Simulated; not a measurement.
All-electron atom: Tb3+ in [Kr] 4d10 4f8 5s2 5p5.75 6s0.25 (fractional occupations, a model configuration). Calculated with a radial shooting solver on a logarithmic mesh with Libxc functionals: scalar-relativistic Kohn-Sham, PBE, spin-polarised, spherical densities, point nucleus; open shells are filled with parallel spins first (spin-orbit coupling, left out, can overturn this in heavy ions).

Radial electron density D(r) = 4 pi r^2 rho(r):

| r (bohr) | D(r) (e/bohr) | spin D(r) |
|---|---|---|
| 0.001037 | 4.677 | 0.000102 |
| 0.001405 | 7.610 | 0.000165 |
| 0.001889 | 12.03 | 0.000260 |
| 0.002561 | 18.80 | 0.000404 |
| 0.003443 | 28.21 | 0.000603 |
| 0.004629 | 40.67 | 0.000866 |
| 0.006273 | 56.06 | 0.00120 |
| 0.008434 | 71.40 | 0.00157 |
| 0.01143 | 83.34 | 0.00202 |
| 0.01537 | 86.94 | 0.00274 |
| 0.02066 | 82.16 | 0.00425 |
| 0.028 | 76.82 | 0.00738 |
| 0.03765 | 84.21 | 0.0114 |
| 0.05102 | 105.3 | 0.0120 |
| 0.0686 | 115.6 | 0.00455 |
| 0.09223 | 99.67 | 0.00841 |
| 0.125 | 87.08 | 0.118 |
| 0.168 | 100.5 | 0.537 |
| 0.2278 | 89.94 | 1.68 |
| 0.3062 | 51.31 | 3.84 |
| 0.4117 | 46.67 | 6.49 |
| 0.5579 | 50.48 | 7.57 |
| 0.7501 | 30.16 | 6.26 |
| 1.017 | 15.21 | 3.94 |
| 1.367 | 9.761 | 1.83 |
| 1.838 | 4.368 | 0.551 |
| 2.491 | 1.005 | 0.180 |
| 3.348 | 0.1767 | 0.102 |
| 4.538 | 0.03002 | 0.0281 |
| 6.101 | 0.002370 | 0.00236 |

D(r) has 4 maxima, at r = 0.0149, 0.0664, 0.185, 0.507 bohr, and minima at 0.0285, 0.121, 0.362 bohr, inside which lie 1.94, 11.12, 29.39 electrons.

The calculation behind this took 0.23 s of wall time on one thread (processor not recorded).
